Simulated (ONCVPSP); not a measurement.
# Which setting gave this result? (Np, ONCV)

Base potential:

ONCVPSP 4.0.1 input, shortened (lines: element, Z, core and valence counts, functional; n l f; lmax; l rc ep ncon nbas qcut; lloc lpopt rc5 dvloc0; l nproj debl; icmod fcfact rcfact), Wu-Cohen, fully relativistic:

```
  Np 93.00   13    5  -118130      upf
    1    0    2.00
    2    0    2.00
    2    1    6.00
    3    0    2.00
    3    1    6.00
    3    2   10.00
    4    0    2.00
    4    1    6.00
    4    2   10.00
    4    3   14.00
    5    0    2.00
    5    1    6.00
    5    2   10.00
    5    3    4.00
    6    0    2.00
    6    1    6.00
    6    2    1.00
    7    0    2.00
    3
    0    2.65    0.00    4    9    4.90
    1    2.45    0.00    4    7    4.70
    2    3.20    0.00    4    8    4.10
    3    1.50    0.00    3    8    9.80
    4    1    1.30    3.00
    0    2    0.40
    1    3    1.40
    2    1    1.00
    3    2    1.60
    3    2.50    1.65
```

Open shells are filled in proportion to 2j + 1.

Cutoffs, loose and tight: the cutoffs (Ha) at which the residual kinetic energy of the hardest occupied pseudo-wave falls to 1 and 0.1 mHa per electron. They do not see the model core or the augmentation charge, which bear on the density cutoff. Test errors are all-electron minus pseudo excitation energies from the reference, over the configurations 5f4 6s2 6p6 6d1 7s1; 5f4 6s2 6p6 6d1 7s0; 5f4 6s2 6p6 6d0 7s0; 5f5 6s2 6p6 6d0 7s1; variants that change the core or the reference have their own tests. The largest error is taken over the tests solved by every variant that gives reliable tests at all, those not shown here included: 5f4 6s2 6p6 6d1 7s0; 5f4 6s2 6p6 6d1 7s1; 5f5 6s2 6p6 6d0 7s1.

Only the f radius is moved:

```tsv
f radius (bohr)	cutoff, loose	cutoff, tight	bound ghosts	largest test error (meV)
1.08	109 Ha	280 Ha	s	-4.1
1.18	54 Ha	207 Ha	s	+8.0
1.38	43 Ha	54 Ha	none	+6.1
1.54	40 Ha	44 Ha	none	+13
1.7	37 Ha	42 Ha	none	+21
1.82	36 Ha	40 Ha	none	+29
1.94	34 Ha	38 Ha	none	+38
2.08	33 Ha	37 Ha	none	+49
2.16	32 Ha	36 Ha	none	+59
```

Task: One more run gave cutoff, loose: 45 Ha; cutoff, tight: 96 Ha; bound ghosts: none; largest test error (meV): +4.5. Which value of the f radius was used?

Result: 1.32 bohr. The loose cutoff moves one way along this sweep, from 109 Ha at 1.08 to 32 Ha at 2.16 bohr, which places the run between 1.18 and 1.38 bohr.

Timing: 11 timed runs behind this needed 12 to 13 s of wall time each (median 12 s), on one thread (processor not recorded).
